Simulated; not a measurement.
Species: H₆N₂Si₂, SMILES `[H]/N=[SiH]/[SiH2]N` (charge 0, multiplicity 1), formula H6N2Si2.

Task: How many basis functions does frozen-core CCSD(T)/cc-pVTZ // PBE-D3(BJ)/def2-TZVP use, how many core orbitals are frozen, and how many electrons are correlated?

Result: 212 basis functions and 12 frozen orbitals, which leaves 24 correlated electrons. Core time is of the order of minutes.
